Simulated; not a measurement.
The gradient vanishes at this geometry of GaH4, reached from a start meant as GaH4.

```xyz
5

Ga    -0.2880     0.2880     0.0000
H      1.1790    -0.8374    -0.3275
H      0.3353     1.3706     0.8896
H     -1.3706    -0.3353    -0.8896
H      0.8374    -1.1790     0.3276
```
Charge 0, spin multiplicity 2.

### Question
Minimum or saddle, according to frozen-core CCSD(T)/def2-TZVP, unrestricted?

### Answer
First-order saddle, 658i cm⁻¹. Vibrational wavenumbers (cm⁻¹): 658i, 487, 567, 728, 875, 1272, 2082, 2122, 3228. The lowest imaginary mode moves mainly H4, H3. Stepping along it and relaxing lowers the energy by 11.2 kcal/mol: the bonds are kept (pieces GaH2 + H2), in a shape that is bent, 121°; an H2 unit (H2–H5 0.75 Å) sits side-on at Ga1, and the point group is then Cs (minimum of the loosely bound pieces). At the final point <S²> of the reference = 0.75. At the end point: Which piece holds the spin is not read from the run. At the end point: Distances between the pieces and their soft modes are only loosely converged.
